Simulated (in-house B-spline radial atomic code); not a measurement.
Whole-atom quantities along the 60-electron series, configuration [Kr] 4d10 4f14. Computed with an all-electron radial atomic-structure program (B-spline basis): non-relativistic Hartree-Fock, average of the configuration, point nuclei.

For ions that NIST doesn't list, the configuration is carried over from the isoelectronic series.

This level leaves out relativity, spin-orbit splitting included, which matters for heavy ions.

```json
{"ion": "Po24+", "Z": "84", "E/Z² (Eh)": "-2.8978", "Σ<r²> (bohr²)": "6.6897", "n(0)/Z³ (bohr⁻³)": "0.71845", "Lamb diamagnetic shielding (ppm)": "9985.19", "repulsion over attraction": "0.13458"}
{"ion": "At25+", "Z": "85", "E/Z² (Eh)": "-2.9084", "Σ<r²> (bohr²)": "6.4146", "n(0)/Z³ (bohr⁻³)": "0.71874", "Lamb diamagnetic shielding (ppm)": "10127.8", "repulsion over attraction": "0.13344"}
{"ion": "Rn26+", "Z": "86", "E/Z² (Eh)": "-2.9189", "Σ<r²> (bohr²)": "6.1574", "n(0)/Z³ (bohr⁻³)": "0.71904", "Lamb diamagnetic shielding (ppm)": "10270.4", "repulsion over attraction": "0.13231"}
{"ion": "Fr27+", "Z": "87", "E/Z² (Eh)": "-2.9291", "Σ<r²> (bohr²)": "5.9165", "n(0)/Z³ (bohr⁻³)": "0.71932", "Lamb diamagnetic shielding (ppm)": "10413", "repulsion over attraction": "0.1312"}
{"ion": "Ra28+", "Z": "88", "E/Z² (Eh)": "-2.9392", "Σ<r²> (bohr²)": "5.6905", "n(0)/Z³ (bohr⁻³)": "0.7196", "Lamb diamagnetic shielding (ppm)": "10555.5", "repulsion over attraction": "0.13009"}
{"ion": "Ac29+", "Z": "89", "E/Z² (Eh)": "-2.9491", "Σ<r²> (bohr²)": "5.478", "n(0)/Z³ (bohr⁻³)": "0.71988", "Lamb diamagnetic shielding (ppm)": "10698", "repulsion over attraction": "0.129"}
{"ion": "Th30+", "Z": "90", "E/Z² (Eh)": "-2.9588", "Σ<r²> (bohr²)": "5.2779", "n(0)/Z³ (bohr⁻³)": "0.72015", "Lamb diamagnetic shielding (ppm)": "10840.4", "repulsion over attraction": "0.12792"}
{"ion": "Pa31+", "Z": "91", "E/Z² (Eh)": "-2.9684", "Σ<r²> (bohr²)": "5.0892", "n(0)/Z³ (bohr⁻³)": "0.72042", "Lamb diamagnetic shielding (ppm)": "10982.9", "repulsion over attraction": "0.12686"}
{"ion": "U32+", "Z": "92", "E/Z² (Eh)": "-2.9778", "Σ<r²> (bohr²)": "4.911", "n(0)/Z³ (bohr⁻³)": "0.72068", "Lamb diamagnetic shielding (ppm)": "11125.3", "repulsion over attraction": "0.1258"}
{"ion": "Np33+", "Z": "93", "E/Z² (Eh)": "-2.987", "Σ<r²> (bohr²)": "4.7425", "n(0)/Z³ (bohr⁻³)": "0.72094", "Lamb diamagnetic shielding (ppm)": "11267.7", "repulsion over attraction": "0.12476"}
{"ion": "Pu34+", "Z": "94", "E/Z² (Eh)": "-2.9961", "Σ<r²> (bohr²)": "4.5829", "n(0)/Z³ (bohr⁻³)": "0.72119", "Lamb diamagnetic shielding (ppm)": "11410.1", "repulsion over attraction": "0.12374"}
{"ion": "Am35+", "Z": "95", "E/Z² (Eh)": "-3.005", "Σ<r²> (bohr²)": "4.4317", "n(0)/Z³ (bohr⁻³)": "0.72144", "Lamb diamagnetic shielding (ppm)": "11552.4", "repulsion over attraction": "0.12272"}
{"ion": "Cm36+", "Z": "96", "E/Z² (Eh)": "-3.0138", "Σ<r²> (bohr²)": "4.2881", "n(0)/Z³ (bohr⁻³)": "0.72169", "Lamb diamagnetic shielding (ppm)": "11694.8", "repulsion over attraction": "0.12172"}
{"ion": "Bk37+", "Z": "97", "E/Z² (Eh)": "-3.0224", "Σ<r²> (bohr²)": "4.1517", "n(0)/Z³ (bohr⁻³)": "0.72193", "Lamb diamagnetic shielding (ppm)": "11837.1", "repulsion over attraction": "0.12073"}
{"ion": "Cf38+", "Z": "98", "E/Z² (Eh)": "-3.0309", "Σ<r²> (bohr²)": "4.022", "n(0)/Z³ (bohr⁻³)": "0.72217", "Lamb diamagnetic shielding (ppm)": "11979.4", "repulsion over attraction": "0.11976"}
{"ion": "Es39+", "Z": "99", "E/Z² (Eh)": "-3.0393", "Σ<r²> (bohr²)": "3.8985", "n(0)/Z³ (bohr⁻³)": "0.7224", "Lamb diamagnetic shielding (ppm)": "12121.7", "repulsion over attraction": "0.11879"}
{"ion": "Fm40+", "Z": "100", "E/Z² (Eh)": "-3.0475", "Σ<r²> (bohr²)": "3.7809", "n(0)/Z³ (bohr⁻³)": "0.72263", "Lamb diamagnetic shielding (ppm)": "12264", "repulsion over attraction": "0.11784"}
{"ion": "Md41+", "Z": "101", "E/Z² (Eh)": "-3.0555", "Σ<r²> (bohr²)": "3.6686", "n(0)/Z³ (bohr⁻³)": "0.72286", "Lamb diamagnetic shielding (ppm)": "12406.3", "repulsion over attraction": "0.1169"}
{"ion": "No42+", "Z": "102", "E/Z² (Eh)": "-3.0635", "Σ<r²> (bohr²)": "3.5615", "n(0)/Z³ (bohr⁻³)": "0.72308", "Lamb diamagnetic shielding (ppm)": "12548.5", "repulsion over attraction": "0.11598"}
{"ion": "Lr43+", "Z": "103", "E/Z² (Eh)": "-3.0713", "Σ<r²> (bohr²)": "3.4591", "n(0)/Z³ (bohr⁻³)": "0.7233", "Lamb diamagnetic shielding (ppm)": "12690.8", "repulsion over attraction": "0.11506"}
{"ion": "Rf44+", "Z": "104", "E/Z² (Eh)": "-3.079", "Σ<r²> (bohr²)": "3.3613", "n(0)/Z³ (bohr⁻³)": "0.72351", "Lamb diamagnetic shielding (ppm)": "12833", "repulsion over attraction": "0.11416"}
{"ion": "Db45+", "Z": "105", "E/Z² (Eh)": "-3.0866", "Σ<r²> (bohr²)": "3.2676", "n(0)/Z³ (bohr⁻³)": "0.72373", "Lamb diamagnetic shielding (ppm)": "12975.3", "repulsion over attraction": "0.11327"}
```

Task: With what power of Z does the column «Σ<r²> (bohr²)» change over this range?

Result: A fit of the logarithm of its size against log Z from Z = 84 to 105 has slope -3.20. Unscreened non-relativistic hydrogenic orbitals would give -2.

Time and hardware: 22 timed runs behind this needed 0.05 to 0.09 s of wall time each (median 0.09 s), on one thread (processor not recorded).
